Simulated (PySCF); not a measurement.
FH7N2Si2, SMILES [SiH2](F)N[SiH2]N. Heavy atoms are numbered as in [SiH2:1]([F:2])[NH:3][SiH2:4][NH2:5]. Hydrogens are named by the atom that carries them.

Coordinates come from a PBE-D3(BJ)/def2-SVP optimisation. This is a generated structure with no PubChem entry under its InChIKey; it may be hypothetical. Other conformers were not sampled.

These are PySCF with M06-2X/def2-TZVP values and carry that method's errors.

Atomic charges (e), one atom of each kind:

```json
[
 {"atom": "Si1 (SiH2)", "Löwdin": "0.12", "IAO": "1.20", "meta-Löwdin": "1.03"},
 {"atom": "F2", "Löwdin": "(withheld)", "IAO": "-0.57", "meta-Löwdin": "-0.54"},
 {"atom": "N3 (NH)", "Löwdin": "-0.23", "IAO": "-0.98", "meta-Löwdin": "-0.83"},
 {"atom": "Si4 (SiH2)", "Löwdin": "(withheld)", "IAO": "1.03", "meta-Löwdin": "0.85"},
 {"atom": "N5 (NH2)", "Löwdin": "-0.30", "IAO": "-0.87", "meta-Löwdin": "-0.75"},
 {"atom": "H on Si1", "Löwdin": "(withheld)", "IAO": "-0.16", "meta-Löwdin": "-0.12"},
 {"atom": "H on N3", "Löwdin": "0.18", "IAO": "0.27", "meta-Löwdin": "0.24"},
 {"atom": "H on Si4", "Löwdin": "-0.04", "IAO": "-0.15", "meta-Löwdin": "-0.12"},
 {"atom": "H on N5", "Löwdin": "(withheld)", "IAO": "0.27", "meta-Löwdin": "0.23"}
]
```

Q: What belongs in the gaps? (The exact figures need the calculation; the answer reports its results.)

A: 
- F2, Löwdin: -0.06
- Si4 (SiH2), Löwdin: 0.11
- H on Si1, Löwdin: -0.04
- H on N5, Löwdin: 0.16

Q: Give the Mayer and Wiberg (Löwdin basis) orders of the bonds. (An estimate is asked for; the answer gives what the named calculation found.)

A: 
| bond | Mayer | Wiberg |
|---|---|---|
| Si1–F2 | 1.02 | 1.64 |
| Si1–N3 | 1.15 | 1.48 |
| N3–Si4 | 1.02 | 1.35 |
| Si4–N5 | 1.15 | 1.55 |
